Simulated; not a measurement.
Stretching the B1–H2 bond in BCl2H (SMILES ClBCl) (multiplicity 1 held, fragments rigid). Energies count from the point at 1.182 Å.
Geometry at that point (charge 0, multiplicity 1):
```xyz
4

B     -0.4996    -0.3156    -0.3776
H     -1.3415    -0.8474    -1.0138
Cl    -0.3583     1.4202    -0.4187
Cl     0.5841    -1.2776     0.5894
```

Restricted levels (R-, RO-) in cc, def2 and unpolarised 6-31G sets keep to the state of the molecule at rest. Active spaces are followed from a long bond inwards. Levels need not reach the same state.

Correlated levels freeze the cores.

Run with Gaussian orbitals. Each number belongs to the level named beside it.

R-PBE/cc-pV(T+d)Z gives 537.6 kJ/mol for the energy at R = 3.781 Å.

Question: Where do these levels fall relative to PBE: R-r2SCAN/cc-pV(T+d)Z, R-B3LYP/cc-pV(T+d)Z, R-wB97X-V/cc-pV(T+d)Z, R-MP2/cc-pV(T+d)Z, R-CCSD(T)/cc-pV(T+d)Z, SC-NEVPT2 on CASSCF(2,2)/cc-pV(T+d)Z, FIC-MRCISD+Q on CASSCF(2,2)/cc-pV(T+d)Z.

Answer: R-r2SCAN/cc-pV(T+d)Z 36.2; R-B3LYP/cc-pV(T+d)Z 47.8; R-wB97X-V/cc-pV(T+d)Z 140.7; R-MP2/cc-pV(T+d)Z 53.4; R-CCSD(T)/cc-pV(T+d)Z -122.3; SC-NEVPT2 on CASSCF(2,2)/cc-pV(T+d)Z -97.0; FIC-MRCISD+Q on CASSCF(2,2)/cc-pV(T+d)Z -83.0 kJ/mol. 4 of 7 lie above PBE; the widest gap is to R-wB97X-V/cc-pV(T+d)Z. On a bond stretched this far restricted coupled cluster ends too high or turns over, so the R-CCSD(T) value, here below both multireference levels, reflects a failure of the method and is not the bond's true energy.

Doubts at one or more of the structures used: a restricted determinant that unrestricted orbitals would lower (R-PBE/cc-pV(T+d)Z, R-r2SCAN/cc-pV(T+d)Z, R-B3LYP/cc-pV(T+d)Z, R-wB97X-V/cc-pV(T+d)Z, R-MP2/cc-pV(T+d)Z, R-CCSD(T)/cc-pV(T+d)Z); other coupled-cluster roots lie near (R-CCSD(T)/cc-pV(T+d)Z); T1 above 0.05 (R-CCSD(T)/cc-pV(T+d)Z).
